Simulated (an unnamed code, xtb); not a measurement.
One start, two levels: GaBr3, start shape: T-shaped.

```xyz
4

Ga     0.0336    -0.4690     0.4305
Br     0.8217     1.2014     2.1887
Br    -0.7544    -2.1394    -1.3277
Br    -0.1009     1.4070    -1.2915
```
Charge 0, spin multiplicity 1.

With GFN2-xTB (xtb 6.7.1) the first stationary point (minimum) lies 126.5 kJ/mol below the start; the intended bonds are there, in a shape that is trigonal planar; point group D3h.

Q: What does PBE0/def2-TZVP, restricted (unnamed code) give from the same start?

A: The same connectivity: the first stationary point (minimum) lies 227.5 kJ/mol below the start; the intended bonds are there, in a shape that is trigonal planar; point group D3h.
Bonds (Å): Ga1–Br2 2.262, Ga1–Br3 2.262, Ga1–Br4 2.263; angles (°): Br2–Ga1–Br3 120.0, Br2–Ga1–Br4 120.0, Br3–Ga1–Br4 120.0.  Bonds are judged by distance (1.2 times the sum of covalent radii, 1.32 for bridging hydrogen, 1.5 where pieces are held stiffly; atoms across a flat four-ring of two O, N, S or halogen bridges, and doubly bridged s-block atoms, are not joined).
